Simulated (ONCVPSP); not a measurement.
Building the ONCV potential for fermium (PBE, scalar-relativistic).

```json
{
 "Element": "Fm",
 "Generator": "ONCVPSP 4.0.1",
 "Type": "optimised norm-conserving Vanderbilt (ONCV)",
 "Functional": "PBE",
 "Relativity": "scalar-relativistic",
 "Frozen core": "[Xe] 4f14 5d10",
 "Valence charge": "22",
 "Reference configuration": "5f12 6s2 6p6 (charge +2)",
 "Partial waves": "6s: rc 2.15 bohr, ncon 4, nbas 7, qcut 5.6 1/bohr, 2 projectors, debl 2.3 Ha; 6p: rc 2.45 bohr, ncon 4, nbas 7, qcut 5.2 1/bohr, 2 projectors, debl 2.6 Ha; d scattering state at 0.32 Ha: rc 2.55 bohr, ncon 3, nbas 7, qcut 3.1 1/bohr, 3 projectors, debl 1.6 Ha; 5f: rc 0.95 bohr, ncon 4, nbas 7, qcut 12.2 1/bohr, local",
 "Local potential": "the f channel",
 "Core correction": "none"
}
```

In the s channel the program set the typed energies aside and used -2.752, 0.050 Ha. In the d channel the program set the typed energies aside and used 0.050, 1.650, 3.250 Ha.

All-electron outer shells of the reference configuration (PBE, scalar-relativistic, ld1.x):

```tsv
shell	level (eV)	outermost node (bohr)	outermost maximum (bohr)
6p	-39.63	0.76	1.39
5f	-19.69	0.37	0.82
```

**Question.** Does the generator finish with these settings?

**Answer.** Yes, a potential is produced and its reference levels are reproduced.

**Question.** Estimate the cutoffs (Ha) at which the residual kinetic energy of the hardest occupied pseudo-wave falls to 1 and 0.1 mHa per electron.

**Answer.** 154 Ha and 220 Ha.

**Question.** What does a ghost test show?

**Answer.** Ghosts flagged at negative energy: s at -454.4 eV, p at -139.8 eV; GHOST(+) flagged for s at 127.9 eV. A true bound ghost makes a file unfit for plane-wave use.

**Question.** Which valence shell sets the plane-wave cutoff?

**Answer.** 5f: 154 Ha for 1 mHa per electron, against 11 Ha for 6s.

Its largest configuration-test error is +83 meV (5f11 6s2 6p6). 1 of 4 tests not solved or not reliable.

The ONCVPSP run behind this needed 6.7 s (wall time) on one thread (processor not recorded).
